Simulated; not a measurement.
Reactions of CH6ClFO2Si2 (`O[SiH](F)C[SiH](O)Cl`).

Computed with an electronic-structure code on PBE0-D4/def2-TZVP structures; ΔE is electronic, products minus reactants. CBS: MP2 limit from def2 TZ/QZ plus the TZ coupled-cluster correction, frozen cores. This one scheme is used for every species. Functionals use def2-TZVPP. B3LYP here is the variant with VWN-RPA as its local correlation; programs differ in this. For Ge, Se outer-core shells are correlated without core-valence functions, which leaves a few kJ/mol of doubt a bond. Scalar relativity is left out up to krypton. Each species was taken in one conformer, which may not be the lowest.

| reaction | ωB97X-V (eV) | HF/CBS(def2) (eV) | B3LYP-D4 (eV) | PBE-D4 (eV) | CCSD(T)/CBS(def2) (eV) |
| --- | --- | --- | --- | --- | --- |
| `O[Si@H](Cl)C[Si@@H](O)F` + `C[SeH]` → `C[Se][SiH](O)F` + `C[SiH](O)Cl` | -0.42 | -0.47 | -0.45 | -0.49 | -0.46 |
| `O[Si@H](Cl)C[Si@@H](O)F` + `C[SiH](O)N[SiH2]O` → `C[Si@H](O)N[Si@@H](O)F` + `O[SiH2]C[SiH](O)Cl` | -0.13 | -0.12 | -0.14 | -0.13 | -0.14 |
| `O[Si@H](Cl)C[Si@@H](O)F` + `N[SiH2]F` → `O[SiH](F)N[SiH2]F` + `C[SiH](O)Cl` | -0.54 | -0.75 | -0.55 | -0.48 | -0.58 |
| `O[Si@H](Cl)C[Si@@H](O)F` + `O[SiH](Cl)Cl` → `O[Si@@H](Cl)[Si@@H](O)Cl` + `O[SiH](F)CCl` | 2.23 | 2.31 | 2.18 | 2.06 | 2.28 |
| `O[Si@H](Cl)C[Si@@H](O)F` + `CCCl` → `O[SiH](Cl)CCl` + `CC[SiH](O)F` | 0.47 | 0.45 | 0.46 | 0.45 | 0.47 |
| `O[Si@H](Cl)C[Si@@H](O)F` + `O[SiH](O)O` → `O[SiH](Cl)[Si](O)(O)O` + `C[SiH](O)F` | 0.37 | 0.43 | 0.32 | 0.23 | 0.42 |
| `O[Si@H](Cl)C[Si@@H](O)F` + `CO[SiH2]F` → `CO[SiH2][SiH](O)F` + `O[SiH](Cl)CF` | 3.19 | 3.30 | 3.17 | 2.99 | 3.35 |
| `O[Si@H](Cl)C[Si@@H](O)F` + `O[SiH](Cl)[SiH2]F` → `O[SiH](F)[SiH2]F` + `O[Si@H](Cl)C[Si@H](O)Cl` | 0.06 | 0.10 | 0.06 | 0.05 | 0.06 |
| `O[Si@H](Cl)C[Si@@H](O)F` + `[OH][GeH3]` → `O[SiH](Cl)[O][GeH3]` + `C[SiH](O)F` | -1.16 | -1.47 | -1.19 | -1.03 | -1.18 |
| `O[Si@H](Cl)C[Si@@H](O)F` + `CC1[SiH2]B1Cl` → `O[Si@H](Cl)C[Si@H](O)Cl` + `CC1[SiH2]B1F` | 0.11 | 0.13 | 0.12 | 0.10 | 0.18 |

Largest T1 diagnostic: 0.013, for `CC1[SiH2]B1F`.

Wall-clock times of runs on species here (6 to 15 atoms): PBE-D4/def2-TZVPP single point (28 runs), 0.4 to 6.5 s each on 2 to 4 threads, plus one NVIDIA H100 GPU for 9 of the runs; B3LYP-D4/def2-TZVPP single point (28 runs), 0.55 to 11 s each on 2 to 4 threads, plus one NVIDIA H100 GPU for 9 of the runs; PBE0-D4/def2-TZVP relaxation (28 runs), 2.2 s to 3 min each on 2 to 4 threads, plus one NVIDIA H100 GPU for 9 of the runs; PBE0-D4/def2-TZVP vibrational analysis (12 runs), 11 s to 2.9 min each on 2 to 4 threads. They ran on various AMD EPYC, Arm Neoverse and Intel Xeon processors (where recorded). Some hosts and some GPUs were shared, and the program was a development build.
